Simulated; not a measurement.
Input (wB97X/def2-TZVPD):

Input:
```yaml
crystal:
  periodic: [false, false, false]
  atoms:
    - {symbol: Al, position_ang: [1.02648321, 0.33286195, 0.30980769]}
    - {symbol: I, position_ang: [-0.27461804, 1.66521205, -1.37820297]}
    - {symbol: I, position_ang: [0.02283913, -1.74685743, 1.30221241]}
basis:
  gaussian:
    orbitals: def2-TZVPD
hamiltonian:
  xc: {name: wB97X}
total_charge: -1
```

Output:

```
Functional definition: wB97X
integrals: 0.13 GiB planned
1159 factors; their error is unknown
integrals: 0.16 GiB planned
307 factors; integrals over basis functions are off by at most 2.5e-4 eV
mean field: 0.98 GiB planned
mean field evaluation 1: about -22805.0767 eV, gradient 1.2e1 eV
mean field evaluation 2: about -22805.3375 eV, gradient 1.1e1 eV
mean field evaluation 4: about -22805.5271 eV, gradient 5.5e-1 eV
mean field evaluation 8: about -22805.8411 eV, gradient 5.8e-1 eV
mean field evaluation 16: about -22805.8415 eV, gradient 2.0e-4 eV
mean field -22805.84151871 eV, -838.0992174581 hartree, gradient 7.8e-5 eV, S^2 0.000000; 0 other end points of the search recorded, 0 dependent functions left out
reference -22805.84147383 eV, -838.0992158089 hartree; 32, 32 occupied and 129, 129 virtual orbitals, 1159 factors
Total energy: -22805.84147383 eV, -838.0992158089 hartree
```

This state (charge -1, singlet) is run at the relaxed geometry of the species with charge 0 and multiplicity 2.
